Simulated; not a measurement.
Po34+, configuration [Kr] 4d10 4f4. Calculated with a radial shooting solver on a logarithmic mesh with Libxc functionals: Dirac Kohn-Sham, PBEsol, spin-unpolarised, spherical densities, point nucleus; open shells are shared between the two j in proportion to 2j + 1.

Unscreened Slater integrals over Kohn-Sham orbitals (cm^-1). Large and small components are both included.

integral          value
F0(4f7/2,4f7/2)  552540
F2(4f7/2,4f7/2)  293530
F4(4f7/2,4f7/2)  191770
F6(4f7/2,4f7/2)  140380
F0(4f7/2,4f5/2)  555200
F2(4f7/2,4f5/2)  294510
F4(4f7/2,4f5/2)  192310
G2(4f7/2,4f5/2)  292110
G4(4f7/2,4f5/2)  190810
G6(4f7/2,4f5/2)  139660
F0(4f7/2,4d5/2)  529850
F2(4f7/2,4d5/2)  264780
F4(4f7/2,4d5/2)  172130
G1(4f7/2,4d5/2)  275850
G3(4f7/2,4d5/2)  188970
G5(4f7/2,4d5/2)  138440
F0(4f7/2,4d3/2)  536070
F2(4f7/2,4d3/2)  269010
G3(4f7/2,4d3/2)  193450
G5(4f7/2,4d3/2)  141350
F0(4f5/2,4f5/2)  557920
F2(4f5/2,4f5/2)  295570
F4(4f5/2,4f5/2)  192910
F0(4f5/2,4d5/2)  532140
F2(4f5/2,4d5/2)  264780
F4(4f5/2,4d5/2)  171760
G1(4f5/2,4d5/2)  273540
G3(4f5/2,4d5/2)  187460
G5(4f5/2,4d5/2)  137350
F0(4f5/2,4d3/2)  538450
F2(4f5/2,4d3/2)  269120
G1(4f5/2,4d3/2)  284330
G3(4f5/2,4d3/2)  193660
F0(4d5/2,4d5/2)  518100
F2(4d5/2,4d5/2)  264310
F4(4d5/2,4d5/2)  179470
F0(4d5/2,4d3/2)  523610
F2(4d5/2,4d3/2)  266520
G2(4d5/2,4d3/2)  264930
G4(4d5/2,4d3/2)  179940
F0(4d3/2,4d3/2)  529390
F2(4d3/2,4d3/2)  269170

Timing: the calculation behind this took 0.17 s on one thread (processor not recorded).
